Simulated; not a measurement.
Starting geometry of a relaxation: Sn2H4, start arrangement: three ligands on one centre, atom Sn1.

```xyz
6

Sn    -0.2465     0.0000    -0.7776
Sn    -0.2465     0.0000     2.0024
H      1.3510     0.0000    -1.3591
H     -1.0452     1.3835    -1.3591
H     -1.0452    -1.3835    -1.3591
H      1.2325     0.0000     2.8524
```
Charge 0, spin multiplicity 1.

Calculation: PBE-D3(BJ)/def2-TZVP with def2 ECPs, restricted.

After 9 energy evaluations the energy has fallen by 0.50 eV and the network of the start is kept, and the end is three-dimensional, 5 bonds (1 Sn with 2 neighbours, 1 Sn with 4 neighbours). The end point (Cs): first-order saddle, 85i cm⁻¹. The lowest imaginary mode moves mainly H6, H4, H5. The symmetry of the start probably held the run here.
Followed downhill from there, the structure relaxes by a further 0.012 eV and now the bonds are those of the previous point: three-dimensional, 5 bonds (1 Sn with 2 neighbours, 1 Sn with 4 neighbours) (now against before: another conformation, H–Sn–Sn–H torsions 59/180° against 0/123°). The end point (Cs): minimum.

Final geometry:
```xyz
6

Sn    -0.2011    -0.1042    -0.6343
Sn    -0.2361    -0.4938     2.2244
H      1.3822    -0.3207    -1.3018
H     -0.6723     1.5038    -1.0744
H     -1.2371    -1.1589    -1.5336
H      0.9646     0.8328     2.3196
```

Another start of this set ends 0.244 eV lower at this level (three-dimensional, 7 bonds (2 H with 2 neighbours, 2 Sn with 4 neighbours); C2v). Spin–orbit coupling is left out, which matters for heavy atoms. Bonds are judged by distance (1.2 times the sum of covalent radii, 1.32 for bridging hydrogen, 1.5 where pieces are held stiffly; atoms across a flat four-ring of two O, N, S or halogen bridges, and doubly bridged s-block atoms, are not joined).
